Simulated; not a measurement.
Reactions of CH6AlFSi (`F[CH]([AlH2])[SiH3]`).

Isolated molecules relaxed with PBE0-D4/def2-TZVP; ΔE leaves out vibrations. CCSD(T)/CBS is the MP2 limit (def2-TZVPP, def2-QZVPP) plus CCSD(T) − MP2 in def2-TZVPP, frozen cores. This one scheme is used for every species. Functionals use def2-TZVPP. Elements past krypton have def2 core potentials. For Ge, Se, Sn outer-core shells are correlated without core-valence functions, which leaves a few kJ/mol of doubt a bond. Scalar relativity is left out up to krypton. One conformer a species, not always the lowest. Close contacts that the SMILES don't draw, and that count in the energies: H···Al 2.01 Å in `[AlH2][SiH2][SiH2][SiH3]`.

```tsv
reaction	CCSD(T)/CBS(def2) (kJ/mol)
`F[CH]([AlH2])[SiH3]` + `N=[CH][SnH3]` → `[SiH3]/N=[CH]\[SnH3]` + `F[CH2][AlH2]`	?
`F[CH]([AlH2])[SiH3]` + `BC` → `CB[CH](F)[AlH2]` + SiH₄	-47
`F[CH]([AlH2])[SiH3]` + `[SiH3][SiH2][SiH2][GeH3]` → `[AlH2][SiH2][SiH2][SiH3]` + `F[CH]([SiH3])[GeH3]`	12
`F[CH]([AlH2])[SiH3]` + `C[NH][AlH2]` → `C[N]([AlH2])[AlH2]` + `FC[SiH3]`	?
`F[CH]([AlH2])[SiH3]` → `C[SiH2][AlH][F]`	?
`F[CH]([AlH2])[SiH3]` + `OC(F)F` → `FC(F)O[SiH3]` + `F[CH2][AlH2]`	-87
`F[CH]([AlH2])[SiH3]` + `CN[SiH2]N` → `N[SiH2]N[CH2][AlH2]` + `FC[SiH3]`	9
`F[CH]([AlH2])[SiH3]` + `O=CO` → `O=COC(F)[SiH3]` + `[AlH3]`	54
`F[CH]([AlH2])[SiH3]` + `[SiH3][NH][AlH][SeH]` → `F[CH]([AlH2])[SiH2][SiH3]` + `[NH2][AlH][SeH]`	53
`F[CH]([AlH2])[SiH3]` + `[SiH3]N[SiH3]` → `[AlH2][N]([SiH3])[SiH3]` + `FC[SiH3]`	-120
```

**Question.** Fill in the missing values. (Best estimate.)

**Answer.** Computed: `F[CH]([AlH2])[SiH3]` + `N=[CH][SnH3]` → `[SiH3]/N=[CH]\[SnH3]` + `F[CH2][AlH2]`: -40.8 kJ/mol; `F[CH]([AlH2])[SiH3]` + `C[NH][AlH2]` → `C[N]([AlH2])[AlH2]` + `FC[SiH3]`: -96.2 kJ/mol; `F[CH]([AlH2])[SiH3]` → `C[SiH2][AlH][F]`: -319.6 kJ/mol.

Largest T1 diagnostic: 0.016, for `O=CO`.

Wall times of runs on species here (4 to 14 atoms): PBE0-D4/def2-TZVPP single point (26 runs), 0.35 to 5.5 s each; PBE0-D4/def2-TZVP relaxation (26 runs), 1.1 to 84 s each; MP2/def2-QZVPP single point (21 runs), 7.5 to 34 s each; PBE0-D4/def2-TZVP vibrational analysis (19 runs), 6 s to 4 min each. They ran on 2 to 8 threads of various AMD EPYC, Arm Neoverse and Intel Xeon processors (where recorded). Some hosts were shared, so the times are rough. The program was a development build.
